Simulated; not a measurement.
The numbers below are computed, except where a source is named.
Numerical settings for the radon ion Rn2+, [Hg] 6p4. Level of theory: scalar-relativistic Kohn-Sham, LDA (Slater exchange, Perdew-Wang correlation), spin-polarised, spherical densities, point nucleus; open shells are filled with parallel spins first (spin-orbit coupling, left out, can overturn this in heavy ions) (a radial shooting solver on a logarithmic mesh with Libxc functionals). The defaults (mesh step 0.008 in ln r, mesh end at 40 bohr or more with all orbitals vanishing there, Anderson mixing 0.5 over 9 steps, residual threshold near 1e-9 with the energy settled to 1e-9 hartree or 1e-11 of itself, here a cap of 84 iterations) give E = -23543.190 hartree and 6p at -24.520 eV in 15 iterations. Run on one thread of a shared host, so times are rough (Arm Neoverse V1): 0.34 s of CPU time, 0.34 s wall, 15 iterations on 2587 mesh points. Changes against that run (0 stands for a change within the tolerance of the run):

setting                    iterations  converged  E (mhartree)  e(6p) (meV)  CPU (s)
mesh step in ln r 0.12              4         no      diverged            -     0.02
mesh step in ln r 0.02             15        yes      +0.00157            0     0.15
mesh step in ln r 0.012            15        yes             0            0     0.24
mesh end (bohr) 400                15        yes             0            0     0.35
mesh end (bohr) 8                  15        yes       +0.0335        +1.73     0.33
residual threshold 0.1             10        yes             0      -0.0513     0.27
residual threshold 0.01            10        yes             0      -0.0513     0.27
mixing 1.5                         15        yes             0            0     0.34
linear mixing, mixing 0.2          84         no             0            0      1.5
linear mixing, mixing 1            84         no      +9.1e+05    +1.81e+04      4.9
mixing history 2                   21        yes             0            0     0.43
iteration cap 3                     3         no          -220         -866      0.1

No run marked as converged misses the energy by more than 1 mhartree. A mesh that ends early acts as a hard wall.
